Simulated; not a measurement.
Geometry (Å), basis 6-31G*:
```xyz
12

C     -2.22242     0.37209    -0.23875
C     -0.94632    -0.26113     0.23295
O      0.19165     0.50257    -0.40581
C      1.39910     0.22360    -0.21484
O      1.87681    -0.71014     0.51737
H     -2.31943     0.30384    -1.32106
H     -3.05412    -0.16975     0.21509
H     -2.28310     1.41410     0.07109
H     -0.79981    -0.16989     1.30982
H     -0.83660    -1.29397    -0.09966
H      2.13755     0.83843    -0.72445
H      1.22572    -1.26959     0.98053
```

Output of a run of the program:

```
WARN dft: RAYON_NUM_THREADS=4 ignored (pool sized by the plan → 4); use --threads N
Functional definition: PBE0
integrals: 0.04 GiB planned
1116 factors; their error is unknown
mean field: 0.30 GiB planned
mean field evaluation 1: about -7293.7786 eV, gradient 7.0e1 eV
mean field evaluation 2: about -7289.3221 eV, gradient 8.6e1 eV
mean field evaluation 4: about -7303.1843 eV, gradient 4.2e0 eV
mean field evaluation 8: about -7303.2091 eV, gradient 3.0e-1 eV
mean field evaluation 16: about -7303.1761 eV, gradient 5.0e-5 eV
mean field -7303.17612482 eV, -268.3867723164 hartree, gradient 5.0e-5 eV, S^2 0.000000; 0 other end points of the search recorded, 0 dependent functions left out
reference -7303.17614093 eV, -268.3867729086 hartree; 20, 20 occupied and 69, 69 virtual orbitals, 1116 factors
Total energy: -7303.17614093 eV, -268.3867729086 hartree
```

Q: Write an input that produces this run.

A: One answer among several that fit: 
Input:
```yaml
crystal:
  periodic: [false, false, false]
  atoms:
    - {symbol: C, position_ang: [-2.22242270, 0.37209345, -0.23874821]}
    - {symbol: C, position_ang: [-0.94632448, -0.26112626, 0.23295157]}
    - {symbol: O, position_ang: [0.19165250, 0.50256983, -0.40581113]}
    - {symbol: C, position_ang: [1.39909688, 0.22359810, -0.21483914]}
    - {symbol: O, position_ang: [1.87681025, -0.71014174, 0.51736847]}
    - {symbol: H, position_ang: [-2.31943113, 0.30384028, -1.32105929]}
    - {symbol: H, position_ang: [-3.05412410, -0.16974955, 0.21508881]}
    - {symbol: H, position_ang: [-2.28309718, 1.41410436, 0.07108766]}
    - {symbol: H, position_ang: [-0.79981487, -0.16988556, 1.30981547]}
    - {symbol: H, position_ang: [-0.83660099, -1.29396637, -0.09965610]}
    - {symbol: H, position_ang: [2.13755298, 0.83842824, -0.72445119]}
    - {symbol: H, position_ang: [1.22571516, -1.26958782, 0.98053060]}
basis:
  gaussian:
    orbitals: 6-31G*
hamiltonian:
  xc: {name: PBE0}
total_charge: 1
```
